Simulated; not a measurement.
Reactions of `NB(Cl)O[SiH3]`.

Computed with an electronic-structure code on PBE0-D4/def2-TZVP structures; ΔE is electronic, products minus reactants. CCSD(T)/CBS adds triple-zeta CCSD(T) − MP2 to the extrapolated MP2 energy (def2 sets, frozen cores). This one scheme is used for every species. Functionals use def2-TZVPP. Elements past krypton have def2 core potentials. For As, Br, In, Se outer-core shells are correlated without core-valence functions, which leaves a few kJ/mol of doubt a bond. Scalar relativity is left out up to krypton. Each species was taken in one conformer, which may not be the lowest.

```tsv
reaction	ωB97M-V (kJ/mol)	PBE-D4 (kJ/mol)	CCSD(T)/CBS(def2) (kJ/mol)
`NB(Cl)O[SiH3]` + `C[AsH]C` → `C[As](C)[SiH3]` + `NB(O)Cl`	54	33	53
`NB(Cl)O[SiH3]` + H₂O → `NB(O)Cl` + silanol	-6	-7	0
`NB(Cl)O[SiH3]` + `[NH2][AlH][SeH]` → `[SiH3][NH][AlH][SeH]` + `NB(O)Cl`	25	20	26
`NB(Cl)O[SiH3]` + `B[Si](C)(C)F` → `CB(N)O[SiH3]` + `B[Si](C)(F)Cl`	-33	-31	-32
`NB(Cl)O[SiH3]` + `C1NCS1` → `[SiH3]N1CSC1` + `NB(O)Cl`	35	28	37
`NB(Cl)O[SiH3]` + `[OH][InH][Br]` → `[SiH3][O][InH][Br]` + `NB(O)Cl`	-27	-24	-27
`NB(Cl)O[SiH3]` + `NC(N)S` → `NC(S)N[SiH3]` + `NB(O)Cl`	30	24	32
`NB(Cl)O[SiH3]` + `COB(O)S` → `COB(S)O[SiH3]` + `NB(O)Cl`	-5	-6	-5
```

Largest T1 diagnostic: 0.014, for `[OH][InH][Br]`.

Wall times of runs on species here: PBE0-D4/def2-TZVP vibrational analysis (13 runs), 0.8 s to 4.2 min each. They ran on 2 to 4 threads of various Arm Neoverse and Intel Xeon processors (where recorded). Some shared hosts; development build.
